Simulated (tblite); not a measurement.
Species: C4H12BNSi2.
Numbering: `[CH:1]#[C:2][Si@H:3]([NH:4][SiH3:5])[B:6]([CH3:7])[CH3:8]` (hydrogens: H9 on C1; H10 on Si3; H11 on N4; H12, H13, H14 on Si5; H15, H16, H17 on C7; H18, H19, H20 on C8)

Cartesian coordinates in Å at the GFN2-xTB level; atoms count from 1:
```
atom  x, y, z in Å
C1    -0.5400    3.0098    2.0345
C2    -0.2731    1.9029    1.6481
Si3    0.1315    0.1959    1.0140
N4     1.7428    0.3926    0.3422
Si5    2.6143   -0.6157   -0.7492
B6    -1.0708   -0.4582   -0.3994
C7    -1.4586    0.4807   -1.6015
C8    -1.6290   -1.9295   -0.3324
H9    -0.7701    3.9777    2.3793
H10    0.2520   -0.6056    2.2629
H11    2.3183    1.0432    0.8544
H12    3.5998    0.2310   -1.4248
H13    3.2985   -1.7311   -0.0779
H14    1.6275   -1.1614   -1.6846
H15   -0.5583    0.8010   -2.1279
H16   -1.9197    1.4024   -1.2440
H17   -2.1303    0.0359   -2.3346
H18   -0.7995   -2.6350   -0.4082
H19   -2.3458   -2.1868   -1.1105
H20   -2.0947   -2.1390    0.6311
```

Method: GFN2-xTB as coded in tblite; computed harmonic values from a numerical Hessian at the method's own geometry, unscaled. The method is semi-empirical: single wavenumbers can be off by several per cent or more. Modes of hydrogen on silicon can be 10 to 20 % off. One conformer, not necessarily the lowest. The optimisation stopped once no atom felt more than 0.01 eV/Å.

Lowest wavenumbers of the output (negative numbers stand for imaginary wavenumbers):
```
mode    cm-1
  1     -57.0
  2       5.9
  3      39.5
  4      54.6
  5      65.2
  6      73.5
  7      79.0
  8     109.8
  9     194.8
 10     210.1
```

Problem. Is this structure a minimum?

Solution. Not by this Hessian. 1 mode is imaginary beyond 20i (57i cm⁻¹), so at this level the point lies at or near a first-order saddle. The curvature is small, so loose convergence or finite differences may be the whole cause.

Problem. Which atoms move in the imaginary mode?

Solution. 57i: H18 (methyl hydrogen) 25 %, H19 (methyl hydrogen) 22 %, H20 (methyl hydrogen) 21 %. These are shares of the mass-weighted motion.

Problem. What is the remedy?

Solution. Step along that mode in both directions, optimise again with tighter thresholds and repeat the frequencies. The zero-point energy of this point (89.5 kcal/mol) counts the 53 real modes alone, and thermal corrections from it aren't those of a minimum.

The GFN2-xTB harmonic vibrations run behind this (20 atoms in its input) took 0.96 s of wall time on one thread of Arm Neoverse V1, with a peak memory of 0.18 GiB. The host was shared with other jobs, which can slow a run.
